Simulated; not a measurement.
Values are calculated unless marked as measured or tabulated.
Mo V, 38 electrons, occupied as [Kr] 4d1.5 5p0.5 (fractional occupations, a model configuration).

Level of theory: Dirac Kohn-Sham, exchange-only LDA, spin-unpolarised, spherical densities, finite nucleus; open shells fill j = l - 1/2 first; Fermi nuclear charge, rms radius 4.4091 fm (a radial shooting solver on a logarithmic mesh with Libxc functionals).

Energy parts (eV):
total: -109870.744
kinetic: 113975.273
electron-nucleus: -263821.131
Hartree: 43078.445
exchange: -3103.330

Orbitals (lengths in bohr, moments of r in powers of bohr):
| orbital | occ. | eigenvalue (eV) | <r^2> | <r^4> | <1/r> | small-component weight |
|---|---|---|---|---|---|---|
| 1s1/2 | 2 | -19833.89 | 0.001672 | 7.236e-06 | 43.50 | 2.34e-02 |
| 2s1/2 | 2 | -2844.668 | 0.02786 | 0.001339 | 9.899 | 4.80e-03 |
| 2p1/2 | 2 | -2622.726 | 0.02101 | 0.0008881 | 9.883 | 4.81e-03 |
| 2p3/2 | 4 | -2516.373 | 0.02238 | 0.0009943 | 9.411 | 4.65e-03 |
| 3s1/2 | 2 | -524.9885 | 0.2114 | 0.06933 | 3.386 | 1.28e-03 |
| 3p1/2 | 2 | -440.5152 | 0.2093 | 0.07166 | 3.288 | 1.23e-03 |
| 3p3/2 | 4 | -422.9699 | 0.2197 | 0.07876 | 3.174 | 1.19e-03 |
| 3d3/2 | 4 | -273.1032 | 0.2055 | 0.08187 | 2.988 | 1.07e-03 |
| 3d5/2 | 6 | -269.7751 | 0.2088 | 0.08441 | 2.958 | 1.06e-03 |
| 4s1/2 | 2 | -112.2863 | 1.328 | 2.626 | 1.265 | 3.05e-04 |
| 4p1/2 | 2 | -87.4909 | 1.562 | 3.746 | 1.156 | 2.63e-04 |
| 4p3/2 | 4 | -84.7531 | 1.632 | 4.089 | 1.124 | 2.53e-04 |
| 4d3/2 | 1.5 | -47.3120 | 2.622 | 11.46 | 0.8747 | 1.63e-04 |
| 4d5/2 | 0 | -46.9765 | 2.656 | 11.75 | 0.8681 | 1.62e-04 |
| 5p1/2 | 0.5 | -30.3756 | 8.801 | 109.8 | 0.4700 | 6.46e-05 |
| 5p3/2 | 0 | -29.8399 | 9.094 | 117.0 | 0.4614 | 6.31e-05 |

The highest occupied level is 5p1/2 at -30.376 eV. The configuration is held as typed, so some empty levels lie below it. The density falls to 0.001 e/bohr^3 at r = 3.55 bohr.

Time and hardware: the run behind this took 0.15 s of wall time on one thread of Arm Neoverse N1. The host was shared, so the time is rough.
